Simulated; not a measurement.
Reactions of C3H5ClSn, SMILES `C#C[CH](Cl)[SnH3]`.

Calculated with an electronic-structure code (gas phase, PBE0-D4/def2-TZVP geometries, no zero-point term in ΔE). CCSD(T)/CBS is the MP2 limit (def2-TZVPP, def2-QZVPP) plus CCSD(T) − MP2 in def2-TZVPP, frozen cores. This one scheme is used for every species. DFT in def2-TZVPP. def2 core potentials past Kr. For As, Br, Se, Sn outer-core shells are correlated without core-valence functions, which leaves a few kJ/mol of doubt a bond. Scalar relativity is left out up to krypton. One conformer a species, not always the lowest.

```json
{"reaction": "`C#C[CH](Cl)[SnH3]` + H₂Se → `C#C[SeH]` + `Cl[CH2][SnH3]`", "r2SCAN-D4 (eV)": "0.25"}
{"reaction": "`C#C[CH](Cl)[SnH3]` + `N[AsH][SiH3]` → `C#CN[AsH][SiH3]` + `Cl[CH2][SnH3]`", "r2SCAN-D4 (eV)": "0.27"}
{"reaction": "`C#C[CH](Cl)[SnH3]` + H₂S → `[SH][SnH3]` + `C#CCCl`", "r2SCAN-D4 (eV)": "-0.81"}
{"reaction": "`C#C[CH](Cl)[SnH3]` + HBr → `[Br][SnH3]` + `C#CCCl`", "r2SCAN-D4 (eV)": "-1.29"}
{"reaction": "`C#C[CH](Cl)[SnH3]` + CH₄ → `C[CH](Cl)[SnH3]` + `C#C`", "r2SCAN-D4 (eV)": "0.32"}
{"reaction": "`C#C[CH](Cl)[SnH3]` + H₂O → `[OH][SnH3]` + `C#CCCl`", "r2SCAN-D4 (eV)": "-0.35"}
{"reaction": "`C#C[CH](Cl)[SnH3]` + CH₃SH → `C[S][SnH3]` + `C#CCCl`", "r2SCAN-D4 (eV)": "-0.77"}
{"reaction": "`C#C[CH](Cl)[SnH3]` + H₂O → `C#CC(O)Cl` + `[SnH4]`", "r2SCAN-D4 (eV)": "0.46"}
{"reaction": "`C#C[CH](Cl)[SnH3]` + H–F → `C#C[CH](F)[SnH3]` + HCl", "r2SCAN-D4 (eV)": "0.26"}
{"reaction": "`C#C[CH](Cl)[SnH3]` + `O[SiH2][SiH3]` → `[SiH3][SiH2][O][SnH3]` + `C#CCCl`", "r2SCAN-D4 (eV)": "-0.55"}
```

Question: Give the CCSD(T)/CBS values in the same order. (An estimate is asked.)

Answer: the program gave: 0.22, 0.36, -0.77, -1.26, 0.20, -0.28, -0.75, 0.68, 0.42, -0.57 eV.

Largest T1 diagnostic: 0.014, for `[SiH3][SiH2][O][SnH3]`.

Wall-clock times of runs on species here (2 to 12 atoms): PBE0-D4/def2-TZVPP single point (25 runs), 0.15 to 6 s each on 2 to 4 threads; CCSD(T)/def2-QZVPP single point (11 runs), 0.75 s to 1.9 min each on 2 to 4 threads, plus one NVIDIA H100 GPU for one of the runs; PBE0-D4/def2-TZVP relaxation (25 runs), 0.6 to 52 s each on 2 to 4 threads; PBE0-D4/def2-TZVP vibrational analysis (21 runs), 0.8 s to 5.2 min each on 2 to 4 threads. They ran on various AMD EPYC, Arm Neoverse and Intel Xeon processors (where recorded). Some hosts and some GPUs were shared, and the program was a development build.
